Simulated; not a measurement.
## Energy profile

The step: CH₄F₂Si ([CH3][SiH]([F])[F]) + H₂ → SiH₂F₂ ([F][SiH2][F]) + CH₄; bonds formed: Si1–H7, C2–H6; bonds broken: Si1–C2, H6–H7 (atoms numbered as in the saddle structure below).

Si1  (-0.647, -0.354, -0.652)
C2  (0.660, 0.273, 0.904)
F3  (-0.037, -1.222, -1.843)
F4  (-1.019, -1.603, 0.307)
H5  (-1.952, 0.324, -0.677)
H6  (0.454, 0.779, -0.326)
H7  (0.025, 0.968, -1.384)
H8  (-0.072, 0.371, 1.704)
H9  (1.229, -0.651, 1.002)
H10  (1.359, 1.116, 0.966)
(Å)

Electronic energies by CCSD(T) at an estimated basis limit (MP2 extrapolated from triple and quadruple zeta, plus CCSD(T) − MP2 in triple zeta), on PBE0-D4/def2-TZVP structures; CH6F2Si, closed shell; no counterpoise correction. Basis: def2-TZVPP and def2-QZVPP; cores frozen in the correlated methods. Extrapolation: Hartree–Fock as exp(−7.88 √X), correlation as X^−2.97.

(1) Give the profile in kcal/mol, counted from the separated reactants. (Judge from chemistry; the value comes from the calculation.)

T1 diagnostic: at most 0.012.

## Answers

(1) By the calculation:
| point | kcal/mol |
| --- | --- |
| separated: CH4F2Si (linked as [CH3][SiH]([F])[F]; Si1, C2, F3, F4, H5, H8, H9, H10; singlet) + H2 (H6, H7; singlet) | 0.00 |
| start structure | -0.62 |
| saddle | 68.09 |
| end structure | -3.61 |
| separated: SiH2F2 (linked as [F][SiH2][F]; Si1, F3, F4, H5, H7; singlet) + CH4 (C2, H6, H8, H9, H10; singlet) | -2.50 |

For scale, one of the runs: CCSD(T)/def2-TZVPP, 219 basis functions, launched by `dft run in.yaml --threads 4 --pin off --events-out ev --progress --plain --max-ram 9574MiB`. The run took 82 s on 4 CPU threads of an Arm Neoverse V1 (shared host), with 3.4 GiB of host memory at its peak.
